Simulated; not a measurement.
Trend from F to At: ionisation energy by Delta-SCF between NIST ground configurations, and size. Calculated with a radial shooting solver on a logarithmic mesh with Libxc functionals: scalar-relativistic Kohn-Sham, PBE, spin-unpolarised, spherical densities, finite nucleus; Fermi nuclear charge, rms radius of each element as measured or else 0.836 A^(1/3) + 0.57 fm.

| species | configuration | configuration of the ion | IE (eV) | NIST (eV) | kind | -e(HOMO) (eV) | outermost | <r> outermost (bohr) | r at 0.001 e/bohr^3 (bohr) |
|---|---|---|---|---|---|---|---|---|---|
| F | [He] 2s2 2p5 | [He] 2s2 2p4 | 19.390 | 17.423 | exp. | 11.112 (2p) | 2p | 1.10 | 3.13 |
| Cl | [Ne] 3s2 3p5 | [Ne] 3s2 3p4 | 13.875 | 12.968 | exp. | 8.595 (3p) | 3p | 1.84 | 3.91 |
| Br | [Ar] 3d10 4s2 4p5 | [Ar] 3d10 4s2 4p4 | 12.554 | 11.814 | exp. | 7.860 (4p) | 4p | 2.11 | 4.16 |
| I | [Kr] 4d10 5s2 5p5 | [Kr] 4d10 5s2 5p4 | 11.132 | 10.451 | exp. | 7.086 (5p) | 5p | 2.48 | 4.52 |
| At | [Hg] 6p5 | [Hg] 6p4 | 10.487 | 9.318 | exp. | 6.669 (6p) | 6p | 2.63 | 4.66 |

Reference values: NIST Atomic Spectra Database (exp. = measured, semi-emp. = semi-empirical, theory = theoretical value adopted there). Spin polarisation and multiplet splitting are left out, so open shells lie too high by an amount that depends on their filling. Spin-orbit splitting is averaged out at the scalar-relativistic level.

Beside tabulated values, note that spin-unpolarised runs miss the spin-polarisation part of the exchange energy of open shells, and scalar-relativistic runs lack spin-orbit coupling.

Run times: 10 timed runs behind this needed 0.04 to 0.18 s of wall time each (median 0.08 s), on one thread (processor not recorded).
